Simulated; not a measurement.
Results of a calculation; reference values are marked as such.
Kinetic energies: the exact non-interacting value of the Kohn-Sham orbitals and orbital-free approximations, in hartree. Species: Be+ [He] 2s1; Re+ [Xe] 4f14 5d5 6s1; Kr6+ [Ar] 3d10 4s2. Code: a radial shooting solver on a logarithmic mesh with Libxc functionals. Model: non-relativistic Kohn-Sham, PBE, spin-polarised, spherical densities, point nucleus. Every spin shell is full or empty, so the densities are truly spherical. Functionals are evaluated on that one density, not self-consistently.

[
 {"functional": "exact", "Be+": "14.2488", "Re+": "15784.0", "Kr6+": "2742.24"},
 {"functional": "Thomas-Fermi", "Be+": "12.818", "Re+": "15035", "Kr6+": "2580.3"},
 {"functional": "von Weizsacker", "Be+": "13.659", "Re+": "5715.1", "Kr6+": "1278.3"},
 {"functional": "TF + vW", "Be+": "26.477", "Re+": "20750", "Kr6+": "3858.7"},
 {"functional": "TF + vW/9", "Be+": "14.336", "Re+": "15670", "Kr6+": "2722.4"},
 {"functional": "TF + vW/5", "Be+": "15.550", "Re+": "16178", "Kr6+": "2836.0"},
 {"functional": "LC94", "Be+": "14.307", "Re+": "15782", "Kr6+": "2743.1"},
 {"functional": "revAPBEK", "Be+": "14.421", "Re+": "15809", "Kr6+": "2751.2"},
 {"functional": "Perdew 92", "Be+": "14.339", "Re+": "15671", "Kr6+": "2722.6"},
 {"functional": "Thakkar", "Be+": "14.341", "Re+": "15659", "Kr6+": "2729.0"},
 {"functional": "Pearson", "Be+": "13.685", "Re+": "15644", "Kr6+": "2712.4"},
 {"functional": "PG1", "Be+": "21.279", "Re+": "17788", "Kr6+": "3218.5"},
 {"functional": "DePristo-Kress", "Be+": "14.227", "Re+": "15749", "Kr6+": "2739.9"},
 {"functional": "Ernzerhof", "Be+": "14.732", "Re+": "15704", "Kr6+": "2732.0"}
]

Time and hardware: 3 timed runs behind this needed 0.12 to 0.36 s of wall time each, on one thread (processor not recorded).
